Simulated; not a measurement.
Neutral flerovium, 114 electrons, occupied as [Rn] 5f14 6d9.5 7s2 7p2 6f0.5 (fractional occupations, a model configuration).

Calculated with a radial shooting solver on a logarithmic mesh with Libxc functionals: scalar-relativistic Kohn-Sham, SCAN, spin-polarised, spherical densities, finite nucleus; open shells are filled with parallel spins first (spin-orbit coupling, left out, can overturn this in heavy ions); meta-GGA in the generalised Kohn-Sham scheme; Fermi nuclear charge, rms radius 6.1 fm (estimated from 0.836 A^(1/3) + 0.57 fm).

Energy parts (eV):
part                       energy
total                 -1339831.92
kinetic                1802616.01
electron-nucleus      -3596249.79
Hartree                 473038.08
exchange-correlation    -19236.22

Orbitals (lengths in bohr, moments of r in powers of bohr; r(max) is where P^2 peaks):
[
 {"orbital": "1s up", "occ.": "1", "eigenvalue (eV)": "-202023.7", "<1/r>": "196.4", "r(max)": "0.005005", "<r^2>": "0.0001318", "<r>": "0.009467"},
 {"orbital": "1s down", "occ.": "1", "eigenvalue (eV)": "-202023.7", "<1/r>": "196.4", "r(max)": "0.005005", "<r^2>": "0.0001318", "<r>": "0.009467"},
 {"orbital": "2s up", "occ.": "1", "eigenvalue (eV)": "-41556.01", "<1/r>": "46.37", "r(max)": "0.03305", "<r^2>": "0.001909", "<r>": "0.03977"},
 {"orbital": "2s down", "occ.": "1", "eigenvalue (eV)": "-41555.98", "<1/r>": "46.37", "r(max)": "0.03305", "<r^2>": "0.001909", "<r>": "0.03977"},
 {"orbital": "2p up", "occ.": "3", "eigenvalue (eV)": "-30795.22", "<1/r>": "32.17", "r(max)": "0.03106", "<r^2>": "0.002034", "<r>": "0.04059"},
 {"orbital": "2p down", "occ.": "3", "eigenvalue (eV)": "-30795.18", "<1/r>": "32.17", "r(max)": "0.03106", "<r^2>": "0.002034", "<r>": "0.04059"},
 {"orbital": "3s up", "occ.": "1", "eigenvalue (eV)": "-11212.35", "<1/r>": "16.42", "r(max)": "0.09608", "<r^2>": "0.01248", "<r>": "0.1041"},
 {"orbital": "3s down", "occ.": "1", "eigenvalue (eV)": "-11212.33", "<1/r>": "16.42", "r(max)": "0.09608", "<r^2>": "0.01248", "<r>": "0.1041"},
 {"orbital": "3p up", "occ.": "3", "eigenvalue (eV)": "-8344.034", "<1/r>": "12.61", "r(max)": "0.1053", "<r^2>": "0.01525", "<r>": "0.1144"},
 {"orbital": "3p down", "occ.": "3", "eigenvalue (eV)": "-8344.008", "<1/r>": "12.61", "r(max)": "0.1053", "<r^2>": "0.01525", "<r>": "0.1144"},
 {"orbital": "3d up", "occ.": "5", "eigenvalue (eV)": "-6664.156", "<1/r>": "11.29", "r(max)": "0.08761", "<r^2>": "0.01311", "<r>": "0.1060"},
 {"orbital": "3d down", "occ.": "5", "eigenvalue (eV)": "-6664.124", "<1/r>": "11.29", "r(max)": "0.08761", "<r^2>": "0.01311", "<r>": "0.1060"},
 {"orbital": "4s up", "occ.": "1", "eigenvalue (eV)": "-3247.280", "<1/r>": "7.148", "r(max)": "0.2134", "<r^2>": "0.05573", "<r>": "0.2221"},
 {"orbital": "4s down", "occ.": "1", "eigenvalue (eV)": "-3247.236", "<1/r>": "7.148", "r(max)": "0.2134", "<r^2>": "0.05573", "<r>": "0.2221"},
 {"orbital": "4p up", "occ.": "3", "eigenvalue (eV)": "-2319.241", "<1/r>": "5.749", "r(max)": "0.2403", "<r^2>": "0.07143", "<r>": "0.2508"},
 {"orbital": "4p down", "occ.": "3", "eigenvalue (eV)": "-2319.210", "<1/r>": "5.749", "r(max)": "0.2403", "<r^2>": "0.07143", "<r>": "0.2508"},
 {"orbital": "4d up", "occ.": "5", "eigenvalue (eV)": "-1677.942", "<1/r>": "5.125", "r(max)": "0.2433", "<r^2>": "0.07727", "<r>": "0.2594"},
 {"orbital": "4d down", "occ.": "5", "eigenvalue (eV)": "-1677.903", "<1/r>": "5.125", "r(max)": "0.2433", "<r^2>": "0.07727", "<r>": "0.2594"},
 {"orbital": "4f up", "occ.": "7", "eigenvalue (eV)": "-1092.951", "<1/r>": "4.753", "r(max)": "0.2051", "<r^2>": "0.06962", "<r>": "0.2459"},
 {"orbital": "4f down", "occ.": "7", "eigenvalue (eV)": "-1092.908", "<1/r>": "4.753", "r(max)": "0.2051", "<r^2>": "0.06962", "<r>": "0.2459"},
 {"orbital": "5s up", "occ.": "1", "eigenvalue (eV)": "-863.3018", "<1/r>": "3.381", "r(max)": "0.4246", "<r^2>": "0.2143", "<r>": "0.4379"},
 {"orbital": "5s down", "occ.": "1", "eigenvalue (eV)": "-863.2286", "<1/r>": "3.380", "r(max)": "0.4246", "<r^2>": "0.2143", "<r>": "0.4379"},
 {"orbital": "5p up", "occ.": "3", "eigenvalue (eV)": "-554.5520", "<1/r>": "2.749", "r(max)": "0.4891", "<r^2>": "0.2890", "<r>": "0.5077"},
 {"orbital": "5p down", "occ.": "3", "eigenvalue (eV)": "-554.5379", "<1/r>": "2.749", "r(max)": "0.4891", "<r^2>": "0.2890", "<r>": "0.5078"},
 {"orbital": "5d up", "occ.": "5", "eigenvalue (eV)": "-318.7382", "<1/r>": "2.356", "r(max)": "0.5363", "<r^2>": "0.3685", "<r>": "0.5707"},
 {"orbital": "5d down", "occ.": "5", "eigenvalue (eV)": "-318.7256", "<1/r>": "2.356", "r(max)": "0.5364", "<r^2>": "0.3684", "<r>": "0.5707"},
 {"orbital": "5f up", "occ.": "7", "eigenvalue (eV)": "-104.3302", "<1/r>": "1.928", "r(max)": "0.5869", "<r^2>": "0.5229", "<r>": "0.6718"},
 {"orbital": "5f down", "occ.": "7", "eigenvalue (eV)": "-104.2382", "<1/r>": "1.928", "r(max)": "0.5869", "<r^2>": "0.5223", "<r>": "0.6715"},
 {"orbital": "6s up", "occ.": "1", "eigenvalue (eV)": "-166.8883", "<1/r>": "1.553", "r(max)": "0.8371", "<r^2>": "0.8736", "<r>": "0.8860"},
 {"orbital": "6s down", "occ.": "1", "eigenvalue (eV)": "-166.6747", "<1/r>": "1.554", "r(max)": "0.8370", "<r^2>": "0.8733", "<r>": "0.8858"},
 {"orbital": "6p up", "occ.": "3", "eigenvalue (eV)": "-82.9291", "<1/r>": "1.188", "r(max)": "1.016", "<r^2>": "1.367", "<r>": "1.107"},
 {"orbital": "6p down", "occ.": "3", "eigenvalue (eV)": "-82.6172", "<1/r>": "1.189", "r(max)": "1.016", "<r^2>": "1.367", "<r>": "1.106"},
 {"orbital": "6d up", "occ.": "5", "eigenvalue (eV)": "-22.3148", "<1/r>": "0.8442", "r(max)": "1.287", "<r^2>": "2.677", "<r>": "1.528"},
 {"orbital": "6d down", "occ.": "4.5", "eigenvalue (eV)": "-21.7951", "<1/r>": "0.8495", "r(max)": "1.284", "<r^2>": "2.633", "<r>": "1.517"},
 {"orbital": "6f up", "occ.": "0.5", "eigenvalue (eV)": "-0.2748", "<1/r>": "0.03907", "r(max)": "26.50", "<r^2>": "820.6", "<r>": "27.69"},
 {"orbital": "7s up", "occ.": "1", "eigenvalue (eV)": "-19.8182", "<1/r>": "0.5977", "r(max)": "1.883", "<r^2>": "5.164", "<r>": "2.144"},
 {"orbital": "7s down", "occ.": "1", "eigenvalue (eV)": "-19.1038", "<1/r>": "0.6060", "r(max)": "1.877", "<r^2>": "5.014", "<r>": "2.115"},
 {"orbital": "7p up", "occ.": "2", "eigenvalue (eV)": "-6.8076", "<1/r>": "0.3830", "r(max)": "2.719", "<r^2>": "11.90", "<r>": "3.239"}
]

The highest occupied level is 6f up at -0.275 eV. The density falls to 0.001 e/bohr^3 at r = 4.66 bohr. Summed over all electrons, <r^2> = 495.2 bohr^2, which gives a Langevin (diamagnetic) susceptibility term of -392 x 10^-6 cm^3/mol.

Empty levels of this run are not shown, since the potential may be unsettled where no density lies.

Timing: the run behind this needed 0.46 s on one thread (processor not recorded).
